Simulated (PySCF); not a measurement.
## ThP at r²SCAN

Level: r²SCAN. Th ANO-RCC-VDZP, P ANO-RCC-VDZP; spin-free X2C with a Gaussian nucleus (PySCF 2.14).

* state: doublet, about 0.2 electrons in the 5f shell (Mulliken)
* bond length: 2.403 Å
* harmonic wavenumber: 467 cm⁻¹
* force constant: 3.51 mdyn/Å
* rotational constant Be: 0.1068 cm⁻¹
* anharmonicity ωexe: 0.922 cm⁻¹
* vibration–rotation constant αe: 0.000285 cm⁻¹
* bond order (Mayer): 3.17
* dipole moment (positive dipole means Th(−)P(+)): -5.78 D

These are scalar-relativistic numbers at best; spin–orbit coupling would shift them, the dissociation energy most. The state is the lowest single determinant that the PBE0 search found; with open d or f shells the true ground state can be another one.
